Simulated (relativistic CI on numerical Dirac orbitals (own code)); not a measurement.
Rg III: what numerical and physical settings do to a radial Dirac CI calculation

Reference input:

```
atom Rg  Z=111  charge=2  electrons=109
nucleus A=282  rms_radius_fm=6.0522
hamiltonian dirac-coulomb  breit=on  qed=on  c_scale=1
orbitals kli  potential=per-configuration
slater_scale 1
correlation none
mixing on
grid step=0.0125 r_max=107.9
scf mixing=0.4 start=green max_iterations=150 tolerance=2e-08 node_fill=0.05
configurations
  [Rn] 5f14 6d7 7s2
end
```

Computed lowest total energy -46037.73429 Ha, first excitation 10999.8 cm⁻¹, 14 SCF steps. Runs with settings changed; * marks those that are bad on purpose (the QED terms keep the true α when c is scaled):

```csv
Changed,Outcome,Lowest level,ΔE (Ha),First excitation (cm⁻¹),SCF steps,Message
"Slater scale 1.2, iteration limit 20",converged,6d7 4F_9/2,-0.0122,13287.7,14,
speed of light × 2,converged,6d7 4F_9/2,4900,4550.6,12,
end of the grid at 53.95 bohr,converged,6d7 4F_9/2,-2.91e-11,10999.8,14,
Breit term off,converged,6d7 4F_9/2,-76.9,10977.4,14,
SCF tolerance 0.3 *,converged,6d7 4F_9/2,0.0568,10921.7,5,
end of the grid at 8.63 bohr *,not converged,,,,13,orbital 7s not found
```

With so few configurations and no correlation, terms lie too far apart (by 10 to 50 % near neutrality), their order can be wrong, and levels of other configurations are missing.
